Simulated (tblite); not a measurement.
Problem. What does the GFN2-xTB structure of `P[Si@@H](OC(C)C)[SiH2]C#C` look like in three dimensions?

Solution. 
```xyz
22
C5H13OPSi2 angstrom
C      5.0572   -0.0606   -0.4225
C      3.9911   -0.0975    0.1334
Si     2.3475   -0.1493    0.9828
Si     0.7191    0.2097   -0.6201
P      0.2028   -1.4226   -2.0918
O     -0.5512    0.4594    0.3588
C     -1.9195    0.5020    0.0251
C     -2.5559   -0.8443    0.3505
C     -2.5655    1.6426    0.8021
H      5.9912   -0.0275   -0.9072
H      2.3992    0.8700    2.0397
H      2.2810   -1.4684    1.6382
H      0.8907    1.3742   -1.5177
H      1.4376   -1.4187   -2.7091
H      0.5573   -2.4798   -1.2712
H     -2.0202    0.6904   -1.0531
H     -2.0635   -1.6280   -0.2238
H     -2.4422   -1.0622    1.4100
H     -3.6120   -0.8325    0.0961
H     -2.4720    1.4586    1.8695
H     -2.0657    2.5788    0.5660
H     -3.6173    1.7250    0.5435
```

Orientation and origin are arbitrary. Atoms count from 1 in this order. Si4 (oxygen-bound silicon) is distorted tetrahedral (angles from 99.0° to 120.0°). P5 (three-coordinate phosphorus) is pyramidal (angles 96.2°, 94.9° and 92.2°, sum 283.2°, 0.83 Å off the plane of its three neighbours). Of the pairs four or more bonds apart, P5···H17 is among the closest relative to their van der Waals radii: 2.94 Å, 98 % of the sum of Bondi's values. The 3 C–C bonds span 1.203 Å (C1≡C2, drawn triple) to 1.524 Å (C7–C8, drawn single), a spread of 0.321 Å.

Bonds between heavy atoms (Å): C1≡C2 1.203, C2–Si3 1.851, Si3–Si4 2.313, Si4–P5 2.258, Si4–O6 1.623, O6–C7 1.409, C7–C8 1.524, C7–C9 1.524.

The geometry is computed with GFN2-xTB (gas phase).

Point group: C1 (no symmetry element, even within 0.4 Å). Its lowest GFN2-xTB frequency is 7 cm⁻¹, too small to tell a flat minimum from a shallow saddle. One conformer, not necessarily the lowest (C2–Si3–Si4–P5 74°, Si3–Si4–P5–H -65° and 28°, Si3–Si4–O6–C7 -167°, Si4–O6–C7–C8 99°).

On Intel Xeon at 2.50 GHz, one thread, no GPU, on a shared host, this took 5.1 s wall. These figures are those of the optimisation.
